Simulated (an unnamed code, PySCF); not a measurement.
Gas-phase reaction R1 → P1, each structure at its B3LYP-D3(BJ)/def2-TZVP stationary point, reached from a drawn start; harmonic modes at that level show minima.
R1, BH7O2Si (SMILES BO[SiH3].O) (charge 0, multiplicity 1):
```xyz
11

Si    -1.636     0.446     0.277
O     -0.292     0.520    -0.661
B      1.047     0.600    -0.259
H     -1.587    -0.763     1.147
H     -2.812     0.339    -0.613
H     -1.769     1.637     1.147
H      1.832     0.945    -1.094
H      1.280     0.826     0.900
O      1.579    -1.244    -0.224
H      1.298    -1.609    -1.073
H      1.060    -1.697     0.454
```
P1, BH7O2Si (SMILES BO.O[SiH3]) (charge 0, multiplicity 1):
```json
[
 {"atom": "Si", "x (Å)": "-1.5778", "y (Å)": "1.4810", "z (Å)": "-0.7578"},
 {"atom": "O", "x (Å)": "-0.2443", "y (Å)": "0.5140", "z (Å)": "-0.5092"},
 {"atom": "H", "x (Å)": "-2.2323", "y (Å)": "1.1478", "z (Å)": "-2.0435"},
 {"atom": "H", "x (Å)": "-1.1912", "y (Å)": "2.9102", "z (Å)": "-0.7725"},
 {"atom": "H", "x (Å)": "-2.4754", "y (Å)": "1.1941", "z (Å)": "0.3753"},
 {"atom": "H", "x (Å)": "0.4783", "y (Å)": "0.5439", "z (Å)": "-1.1426"},
 {"atom": "O", "x (Å)": "0.5919", "y (Å)": "-1.3642", "z (Å)": "1.4033"},
 {"atom": "B", "x (Å)": "1.7996", "y (Å)": "-1.7834", "z (Å)": "0.9940"},
 {"atom": "H", "x (Å)": "0.1959", "y (Å)": "-0.7006", "z (Å)": "0.8100"},
 {"atom": "H", "x (Å)": "2.2888", "y (Å)": "-1.3441", "z (Å)": "-0.0140"},
 {"atom": "H", "x (Å)": "2.3668", "y (Å)": "-2.5989", "z (Å)": "1.6569"}
]
```

P less R. No zero-point or thermal terms. One arrangement of each flexible species, with no search for the lowest. No counterpoise correction.

Frozen-core correlation throughout. CBS: X⁻³ extrapolation of the correlation energy, Hartree–Fock from the larger set.

The values were computed with the unnamed code (Gaussian basis) for Hartree–Fock, density functionals and correlated methods; PySCF for the D3/D4 terms. Each number belongs to the level named beside it.

The comparison value is -107.7 meV (MP2/CBS(aug-cc-pV(T+d)Z, aug-cc-pV(Q+d)Z) + ΔCCSD(T)/aug-cc-pV(T+d)Z). It is a level with limits of its own, not the exact answer.

**Question.** Order these levels by how close they come to the comparison value for the reaction energy, closest first: r2SCAN-D4/def2-TZVPPD, BLYP-D3(BJ)/def2-TZVPPD, BHLYP/def2-TZVPPD, PBE-D3(BJ)/def2-TZVPPD, revPBE-D3(BJ)/def2-TZVPPD. Give each level's value less the comparison value.

**Answer.** PBE-D3(BJ)/def2-TZVPPD (6.0 meV), revPBE-D3(BJ)/def2-TZVPPD (-19.0 meV), r2SCAN-D4/def2-TZVPPD (45.7 meV), BLYP-D3(BJ)/def2-TZVPPD (-75.9 meV), BHLYP/def2-TZVPPD (-83.8 meV)

The unnamed code is a program for electronic structure.
